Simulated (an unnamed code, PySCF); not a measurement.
Ga(Cl)3(NH3) anion (Cl3GaH3N), SMILES N.[Cl][Ga]([Cl])[Cl] (of its parts, which are bonded in the computed structure), charge -1, multiplicity 2. Atoms are numbered in the order given.

```xyz
8

Ga     0.0000     0.0000     0.3733
Cl     2.0866    -1.2047     0.1147
Cl    -2.0866    -1.2048     0.1146
Cl     0.0000     2.4094     0.1146
N      0.0000     0.0000    -1.7767
H      0.0000     0.9713    -2.0793
H     -0.8412    -0.4856    -2.0793
H      0.8412    -0.4856    -2.0792
```
Charge -1, spin multiplicity 2.

The structure is a stationary point at PBE0-D3(BJ)/def2-SVPD. The multiplicity is an assumed one; no other spin state was optimised. The isomer is the one that the SMILES or the coordinates give; other isomers of the formula were not compared.

Two levels are set side by side: PBE-D3(BJ)/def2-SVPD (unnamed code) and PBE0-D3(BJ)/def2-SVPD (unnamed code). Each level has its own optimised geometry; the coordinates shown are those of the second. Frequencies come from the Hessian of PySCF at each geometry. Differences are taken from unrounded values.

```
quantity                            PBE0-D3(BJ)  PBE-D3(BJ)  PBE-D3(BJ) minus PBE0-D3(BJ)
----------------------------------  -----------  ----------  ----------------------------
mean bond length (Å)                      1.782       1.801                         0.020
bond Ga1–Cl2 (Å)                          2.423       2.450                         0.027
bond Ga1–Cl3 (Å)                          2.423       2.450                         0.026
bond Ga1–Cl4 (Å)                          2.423       2.450                         0.027
bond Ga1–N5 (Å)                           2.150       2.181                         0.031
bond N5–H6 (Å)                            1.017       1.026                         0.009
bond N5–H7 (Å)                            1.017       1.026                         0.009
bond N5–H8 (Å)                            1.017       1.026                         0.009
highest harmonic wavenumber (cm⁻¹)         3643        3522                          -121
mean harmonic wavenumber (cm⁻¹)             993         953                           -39
zero-point energy (kcal/mol)              25.55       24.54                         -1.02
```

GGA bonds tend to be longer and softer than those of functionals with exact exchange. Differences between two approximate levels are no errors against the true value.
